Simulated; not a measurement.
Calculated with an electronic-structure code (gas phase, PBE0-D4/def2-TZVP geometries, no zero-point term in ΔE). CCSD(T)/CBS adds triple-zeta CCSD(T) − MP2 to the extrapolated MP2 energy (def2 sets, frozen cores). DFT in def2-TZVPP. For Ga outer-core shells are correlated without core-valence functions, which leaves a few kJ/mol of doubt a bond. Scalar relativity is left out up to krypton. Each species was taken in one conformer, which may not be the lowest.

Consider the redistribution: `[SiH3][CH2][Zn][GaH2]` + `N=[CH][AlH][F]` → `[F][Zn][GaH2]` + `N=[CH][AlH][CH2][SiH3]`.

`[SiH3][CH2][Zn][GaH2]`:

```xyz
11

Si    0.375    0.893   -1.922
C    -0.802   -0.242   -1.044
Zn   -0.331   -0.511    0.847
Ga    0.258   -0.847    3.196
H     1.764    0.354   -1.863
H     0.048    1.111   -3.361
H     0.396    2.233   -1.267
H    -1.819    0.165   -1.091
H    -0.815   -1.221   -1.536
H    -0.260    0.097    4.355
H     1.186   -2.030    3.687
```

`N=[CH][AlH][F]`:

Z-matrix (Å, degrees):
```
C
Al 1 1.972
N 1 1.275 2 122.2
H 1 1.098 2 123.1 3 -180.0
F 2 1.652 1 111.7 3 -0.0
H 2 1.576 1 129.4 3 180.0
H 3 1.024 1 111.4 2 0.0
```

`[F][Zn][GaH2]`:

Cartesian coordinates in Å:
```
F 3.093 0.413 -0.635
Zn 1.375 0.183 -0.282
Ga -0.965 -0.129 0.198
H -1.930 1.103 0.360
H -1.573 -1.570 0.359
```

`N=[CH][AlH][CH2][SiH3]`:

Cartesian coordinates in Å:
```
N 1.187 -3.042 0.929
C 1.241 -1.878 0.408
Al -0.390 -0.968 -0.246
C -0.394 0.810 -1.038
Si -0.408 2.188 0.223
H 0.224 -3.394 0.947
H 2.253 -1.451 0.364
H -1.708 -1.831 -0.038
H 0.502 0.937 -1.657
H -1.271 0.926 -1.684
H 0.805 2.104 1.084
H -1.598 2.062 1.111
H -0.441 3.538 -0.402
```

```csv
level,ΔE (kJ/mol)
r2SCAN,72.0
HF/def2-QZVPP,67.2
```

What does CCSD(T)/CBS give? (Estimate.)

Computed: +74.4 kJ/mol. The listed levels differ from it by -2.4, -7.2 kJ/mol.

Largest T1 diagnostic among the species: 0.016.

From PBE to PBE0 (25 % exact exchange), in def2-TZVPP and without D4, ΔE moves by +3.3 kJ/mol. In def2-TZVPP, CCSD(T) changes the Hartree–Fock value by +9.0 kJ/mol (the triples alone add +0.8 kJ/mol) and MP2 changes it by +13.0 kJ/mol.

CCSD(T)/CBS has its own doubt, a few kJ/mol and more with outer-core shells, so smaller differences from it don't rank the levels.

Wall-clock times of runs on species here (5 to 13 atoms): PBE0-D4/def2-TZVPP single point (4 runs), 2.7 to 4.4 s each on 2 to 4 threads, plus one NVIDIA H100 GPU for one of the runs; MP2/def2-QZVPP single point (2 runs), 34 to 39 s each on 2 to 4 threads; PBE0-D4/def2-TZVP relaxation (4 runs), 15 to 93 s each on 2 to 4 threads, plus one NVIDIA H100 GPU for one of the runs; CCSD(T)/def2-TZVPP single point (2 runs), 69 s to 2.1 min each on 2 to 4 threads; PBE0-D4/def2-TZVP vibrational analysis (3 runs), 67 s to 2.8 min each on 2 threads, plus one NVIDIA H100 GPU for one of the runs. They ran on various AMD EPYC, Arm Neoverse and Intel Xeon processors. The hosts and some GPUs were shared, and the program was a development build.
